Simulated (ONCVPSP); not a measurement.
**PW91 ONCV dataset for scandium (Sc), scalar-relativistic all-electron reference.**

scandium, optimised norm-conserving Vanderbilt (ONCV), made with ONCVPSP 4.0.1 (PW91, scalar-relativistic). Core [Ne], reference 3s2 3p6 3d1 (charge +2). Waves: 3s: rc 1.40 bohr, ncon 4, nbas 7, qcut 8.3 1/bohr, 2 projectors, debl 2.3 Ha; 3p: rc 1.20 bohr, ncon 4, nbas 8, qcut 7.5 1/bohr, 1 projector; 3d: rc 1.65 bohr, ncon 4, nbas 9, qcut 9.6 1/bohr, 2 projectors, debl 4 Ha. Local part: polynomial inside 0.90 bohr (lpopt 3, dvloc0 1 Ha). Core correction: polynomial model core, fcfact 0.5.

In the s channel the program set the typed energies aside and used -2.590, 0.250 Ha.

All-electron outer shells of the reference configuration (PW91, scalar-relativistic, ld1.x):

| shell | level (eV) | outermost node (bohr) | outermost maximum (bohr) |
| --- | --- | --- | --- |
| 3s | -70.47 | 0.42 | 0.92 |
| 3p | -49.04 | 0.39 | 0.97 |
| 3d | -18.01 | – | 1.07 |

Calculated quality:

| Quantity | Value |
| --- | --- |
| Cutoffs needed | 33 Ha and 47 Ha (the cutoffs (Ha) at which the residual kinetic energy of the hardest occupied pseudo-wave falls to 1 and 0.1 mHa per electron) |
| Ghost test | no bound ghost flagged; no localised positive-energy state flagged |
| Largest excitation error | +46 meV (all-electron minus pseudo) for 3s2 3p6 3d0, out of 4 test configurations |
| rms error of d²Exc/dni dnj | 2.14 mHa without and 1.23 mHa with the model core |

Generation and tests took about 6.8 s on one core of a shared server CPU.
